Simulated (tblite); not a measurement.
Species: 2-bromo-1,1,1,2-tetrafluoroethane, C2HBrF4.
SMILES: `F[C@H](Br)C(F)(F)F`

Method: GFN2-xTB as coded in tblite; computed harmonic values from a numerical Hessian at the method's own geometry, unscaled. Against measured fundamentals such values can be off by several per cent, at times by over 20.

Harmonic wavenumbers (cm⁻¹): 42.9, 118.9, 199.7, 269.3, 278.0, 392.7, 462.3, 509.1, 616.5, 685.8, 825.5, 1063.8, 1077.1, 1097.6, 1172.5, 1173.8, 1247.0, 2940.4.

A = 3049, B = 1168, C = 1001 MHz; mass 179.920 u (most abundant isotopes); point group C1, symmetry number 1.

Problem. What is the zero-point energy?

Solution. Half the sum of the wavenumbers: 7086 cm⁻¹ = 20.26 kcal/mol.

Problem. Entropy at 200 K, 1 bar (ideal gas, RRHO, classical rotation)?

Solution. Translation 39.51, rotation 27.70, vibration 11.31: S = 78.5 cal/(mol K).

Problem. And Cp and H(200 K) − H(0)?

Solution. Cp = 20.26 cal/(mol K), of which vibrations give 12.31 (their classical limit is 18 R = 35.8); H(200 K) − H(0) = 2.82 kcal/mol without the zero-point energy, 1.23 from vibrations.

Problem. Which modes carry the vibrational entropy at 200 K?

Solution. 42.9 cm⁻¹: 4.33; 118.9 cm⁻¹: 2.36; 199.7 cm⁻¹: 1.43; 269.3 cm⁻¹: 0.96; 278.0 cm⁻¹: 0.91; 392.7 cm⁻¹: 0.48 cal/(mol K); the other 12 give 0.85 together.

Problem. What must be added to the electronic energy to get the Gibbs energy at 200 K and 1 bar?

Solution. ZPE + [H(200 K) − H(0)] − T·S = 20.26 + 2.82 − 15.70 = 7.38 kcal/mol.

Problem. Blend soft modes into free rotors: weight 1/[1 + (100 cm⁻¹/ν̃)⁴] for the oscillator and the rest for a rotor with moment μB/(μ + B), μ = h/(8π²ν), B = 10⁻⁴⁴ kg m². What vibrational entropy results?

Solution. 10.33 cal/(mol K) in place of 11.31, which changes −T·S at 200 K by +0.20 kcal/mol.

Problem. How do the functions run with temperature in this model?

Solution. 
```tsv
T (K)	S (cal/(mol K))	Cp (cal/(mol K))	H − H(0) (kcal/mol)	G − H(0) (kcal/mol)	ln q(vib)
150	73.1	17.4	1.88	-9.09	1.83
250	83.3	22.9	3.90	-16.93	3.37
298.15	87.6	25.2	5.06	-21.05	4.11
400	95.6	29.3	7.84	-30.38	5.63
600	108.5	34.5	14.27	-50.84	8.43
900	123.4	38.4	25.28	-85.74	12.10
```

q(vib) and H(0) count from the zero-point level.

Hindered rotation and anharmonicity are outside this model. The structure is chiral; the term R ln 2 for an equal mix with its mirror image is left out.

Conformer computed: `[F:1][C@H:2]([Br:3])[C:4]([F:5])([F:6])[F:7]`: F1–C2–C4–F5 61°.

Timing: the GFN2-xTB harmonic vibrations run behind this (8 atoms in its input) took 0.17 s on one thread of Arm Neoverse V1. The host was shared, so the time is rough.
